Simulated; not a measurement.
Results of a calculation; reference values are marked as such.
C2+, configuration [He] 2s1 2p1 (not the ground configuration).

Level of theory: Dirac Kohn-Sham, PBE, spin-unpolarised, spherical densities, point nucleus; open shells fill j = l - 1/2 first (a radial shooting solver on a logarithmic mesh with Libxc functionals).

Energy parts (eV):
| part | energy |
|---|---|
| total | -984.002 |
| kinetic | 982.633 |
| electron-nucleus | -2178.067 |
| Hartree | 329.290 |
| exchange-correlation | -117.858 |

Orbitals (lengths in bohr, moments of r in powers of bohr):
orbital  occ.  eigenvalue (eV)    <r^4>     <r>   <1/r>
1s1/2       2        -307.9606  0.02572  0.2700   5.657
2s1/2       1         -40.0262    8.551   1.368   1.056
2p1/2       1         -31.4034    9.529   1.330  0.9698
2p3/2       0         -31.3884    9.545   1.331  0.9691

The highest occupied level is 2p1/2 at -31.403 eV. Summed over all electrons, <r^2> = 4.580 bohr^2, which gives a Langevin (diamagnetic) susceptibility term of -3.63 x 10^-6 cm^3/mol.

The run behind this took 0.06 s of wall time on one thread (processor not recorded).
